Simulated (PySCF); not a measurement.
Donors bound to In(H)3. All species are isolated molecules in the gas phase. One relaxed conformer stands for each flexible species; it need not be the lowest. Strings in code marks are SMILES.

The S1 excitation (TDA) from two functionals at the same geometries (PBE0-D4/def2-SVP), both in PySCF: PBE-D3(BJ)/def2-TZVP and B3LYP-D3(BJ)/def2-TZVP. B3LYP has the VWN-RPA correlation part, as in Gaussian. Excitations are Tamm–Dancoff values on a coarser integration grid. The basis has no diffuse functions, so Rydberg states are missing or too high.

| species | PBE-D3(BJ)/def2-TZVP (eV) |
|---|---|
| adduct with H2O ([In(H)3(H2O)]) | 4.72 |
| adduct with N(CH3)3 ([In(H)3(N(CH3)3)]) | 5.47 |
| adduct with NCH ([In(H)3(NCH)]) | 4.13 |
| adduct with CH3CN ([In(H)3(CH3CN)]) | 4.52 |

Q: What does B3LYP-D3(BJ)/def2-TZVP give for each?

A: 
- adduct with H2O ([In(H)3(H2O)]): 5.20
- adduct with N(CH3)3 ([In(H)3(N(CH3)3)]): 5.93
- adduct with NCH ([In(H)3(NCH)]): 5.12
- adduct with CH3CN ([In(H)3(CH3CN)]): 5.54
Over these rows, drawn at random from the members with no instability flagged (it was tested for open shells, ions and some series alone), PBE minus B3LYP-D3(BJ): mean -0.74 eV, from -1.01 eV to -0.46 eV.
